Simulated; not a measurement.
Coupled-cluster diagnostics for CoCp(CO)2 (C7H5CoO2).

Geometry of the singlet (PBE-D4/def2-SVP):

Cartesian coordinates in Å:
```
Co 0.669 0.220 0.084
C -0.534 -1.144 -0.892
C -0.977 0.188 -1.244
C -1.334 0.841 -0.037
C -1.147 -0.099 1.060
C -0.692 -1.337 0.526
H -0.169 -1.898 -1.601
H -0.996 0.617 -2.252
H -1.683 1.875 0.064
H -1.337 0.117 2.118
H -0.466 -2.251 1.087
C 2.164 -0.191 -0.675
O 3.170 -0.475 -1.189
C 1.415 1.379 1.124
O 1.917 2.160 1.828
```

Correlated methods freeze 14 core orbitals; core or outer-core shells of Co are correlated, in sets that lack core-valence functions.

Task: Estimate the CCSD(T) correlation energy, the shares of MP2 and (T), T1 and the reference's ⟨S²⟩ for: charge 0, singlet, own geometry in def2-SVP; and the rough time on 4 threads of Arm Neoverse V2 on a shared host.

Result: 
```csv
state,basis,correlation (eV),MP2 share (%),(T) share (%),T1,⟨S²⟩ (pure),wall time,remarks
"charge 0, singlet, own geometry",def2-SVP,-52.283,98.0,5.2,0.045,0.00 (0.00),3.5 min,restricted SCF unstable
```
Customary marks for T1 are 0.02 (closed shells), 0.045 (open shells) and about 0.05 (3d metals). T1 exceeds 0.02 in 1 of 1 rows and 0.045 in 0; the higher it lies, the less the single-reference result can be trusted.
